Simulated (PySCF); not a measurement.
## Successive ionisation energies of lawrencium

Calculated with PySCF 2.14, two-component X2C-1e (Gaussian nucleus, no Breit or QED terms), each ion in its own even-tempered basis; GMP2 freezes the deep shells of the larger ions and drops the highest virtual spinors; eV.

| ion | configuration | GHF (spin-free) | GHF (screened spin-orbit) | GMP2 (screened spin-orbit) | NIST | kind |
| --- | --- | --- | --- | --- | --- | --- |
| Lr⁹³⁺ | [Ne] | 34112.3 | 32425.5 | 32427.3 | 32400 ± 400 | theoretical |
| Lr⁹⁴⁺ | [He] 2s2 2p5 | 34609.7 | 32912.1 | 32913.9 | 32900 ± 400 | theoretical |
| Lr⁹⁵⁺ | [He] 2s2 2p4 | 35110.6 | 33442.2 | 33443.2 | 33400 ± 400 | theoretical |
| Lr⁹⁶⁺ | [He] 2s2 2p3 | 35772.4 | 33936.0 | 33937.0 | 33900 ± 400 | theoretical |
| Lr⁹⁷⁺ | [He] 2s2 2p2 | 36281.4 | 41655.3 | 41657.6 | 41600 ± 400 | theoretical |
| Lr⁹⁸⁺ | [He] 2s2 2p1 | 36794.1 | 42335.8 | 42332.4 | 42300 ± 500 | theoretical |
| Lr⁹⁹⁺ | [He] 2s2 | 43252.3 | 43252.3 | 43259.5 | 43200 ± 500 | theoretical |
| Lr¹⁰⁰⁺ | [He] 2s1 | 43807.2 | 43807.2 | 43807.5 | 43759 ± 6 | theoretical |
